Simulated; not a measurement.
`[CH3][Sn]([F])([F])[Br]`. Charge 0, multiplicity 1. Sn: def2 effective core potential.

```csv
atom,x (Å),y (Å),z (Å)
C1,1.091,-0.400,0.425
Sn2,-0.787,0.262,-0.265
F3,-1.969,-1.207,-0.535
F4,-1.678,1.288,1.069
Br5,-0.849,1.588,-2.315
H6,1.726,0.466,0.601
H7,0.933,-0.950,1.352
H8,1.533,-1.047,-0.331
```

Task: List the harmonic frequencies (cm⁻¹, unscaled) at PBE0-D4/def2-TZVP. (An estimate is asked.)

Result: Computed: 41, 97, 117, 130, 163, 180, 273, 551, 638, 638, 792, 795, 1228, 1442, 1445, 3082, 3192, 3194.

Task: Is this a minimum?

Result: Yes, all 18 modes are real.

Task: Give the ideal-gas thermochemistry at 298.15 K and 1 bar (rigid rotor, harmonic oscillator; point group Cs, symmetry number 1).

Result: Zero-point energy 107.7 kJ/mol; H(298) − E = 131.5 kJ/mol; entropy 396.0 J/(mol·K), of which translation 177.8, rotation 121.8, vibration 96.4; G(298) − E = 13.4 kJ/mol. Modes under 100 cm⁻¹ are hindered rotations or soft bends, so the harmonic entropy is rough.

Task: Rotational constants (cm⁻¹)?

Result: 0.09158, 0.03443, 0.0336.

Wall-clock times of runs on this molecule (8 atoms): PBE0-D4/def2-TZVP relaxation, 25 s; PBE0-D4/def2-TZVP vibrational analysis, 2.6 min. They ran on 4 threads of Arm Neoverse V2. The hosts were shared, and the program was a development build.
